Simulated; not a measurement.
Valence configurations of the neptunium ion Np+ (all share [Rn]). All-electron calculation, scalar-relativistic Kohn-Sham, PBE, spin-polarised, spherical densities, finite nucleus; open shells are filled with parallel spins first (spin-orbit coupling, left out, can overturn this in heavy ions); Fermi nuclear charge, rms radius 5.7436 fm. Program: a radial shooting solver on a logarithmic mesh with Libxc functionals. Energies are relative to 5f4 6d1 7s1; eigenvalues in eV for spin up.

valence,E (eV),moment (Bohr magnetons),e(5f),e(6d),e(7p),e(7s)
5f4 6d1 7s1,0.000,6,-11.295,-8.523,-,-9.966
5f3 6d1 7s1 7p1,7.902,6,-17.358,-11.559,-7.168,-12.088
5f3 6d2 7s1,3.865,6,-14.547,-9.665,-,-10.611
5f2 6d1 7s1 7p2,20.662,6,-23.764,-14.618,-8.488,-14.063
5f5 7s1,-1.856,6,-8.267,-,-,-9.233
5f4 6d0.5 7s1 7p0.5,1.493,6,-12.632,-9.440,-6.294,-10.703
5f3.5 6d1 7s1.5,1.795,5,-13.626,-9.417,-,-10.470
5f4 6d1 7p1,4.291,6,-12.642,-9.502,-6.417,-
5f4 6d1 7s0.5 7p0.5,2.140,6,-11.976,-9.025,-6.056,-10.354
5f3 6d1 7s2,4.337,4,-16.077,-10.336,-,-10.941

NIST lists [Rn] 5f4 6d1 7s1 as the ground configuration; this level of theory puts 5f5 7s1 lower, by 1.856 eV. The energies are those of spherical high-spin densities, not of single terms.

Time and hardware: 10 timed runs behind this needed 0.28 to 0.33 s of wall time each (median 0.31 s), on one thread (processor not recorded).
